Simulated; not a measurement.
C4H4O2, singlet, geometry from GFN2-xTB; B3LYP/def2-TZVPPD.

Here is a job for the program.
Input:
```yaml
crystal:
  periodic: [false, false, false]
  atoms:
    - {symbol: C, position_ang: [2.62865939, 0.15881440, -0.09795280]}
    - {symbol: C, position_ang: [1.33478103, 0.08064280, -0.04973849]}
    - {symbol: C, position_ang: [0.04373821, 0.00264251, -0.00162983]}
    - {symbol: O, position_ang: [-0.83055289, -0.53139548, 0.93616219]}
    - {symbol: C, position_ang: [-1.86299508, -0.11255564, 0.06942154]}
    - {symbol: O, position_ang: [-0.95553260, 0.42348645, -0.86960656]}
    - {symbol: H, position_ang: [3.16421620, 1.00310098, 0.31143531]}
    - {symbol: H, position_ang: [3.22999502, -0.61678512, -0.54970540]}
    - {symbol: H, position_ang: [-2.45297440, -0.94656428, -0.33076499]}
    - {symbol: H, position_ang: [-2.51765417, 0.64625631, 0.51598754]}
basis:
  gaussian:
    orbitals: def2-TZVPPD.json
hamiltonian:
  xc: b3lyp
```
The basis file holds def2-TZVPPD in the JSON format of the Basis Set Exchange.

### Question
What does the program print? Leave out banner, timings and long lists.

### Answer

```
Functional definition: B3LYP
1300 factors; their error is unknown
mean field evaluation 1: about -8299.6339 eV, gradient 6.1e1 eV
mean field evaluation 2: about -8296.6826 eV, gradient 7.0e1 eV
mean field evaluation 4: about -8307.1765 eV, gradient 4.3e0 eV
mean field evaluation 8: about -8307.2130 eV, gradient 7.0e-1 eV
mean field evaluation 16: about -8307.2136 eV, gradient 5.2e-5 eV
mean field -8307.21360190 eV, -305.2844690381 hartree, gradient 5.3e-5 eV, S^2 0.000000; 0 other end points of the search recorded, 0 dependent functions left out
reference -8307.21389945 eV, -305.2844799730 hartree; 22, 22 occupied and 274, 274 virtual orbitals, 1300 factors
Total energy: -8307.21389945 eV, -305.2844799730 hartree
```
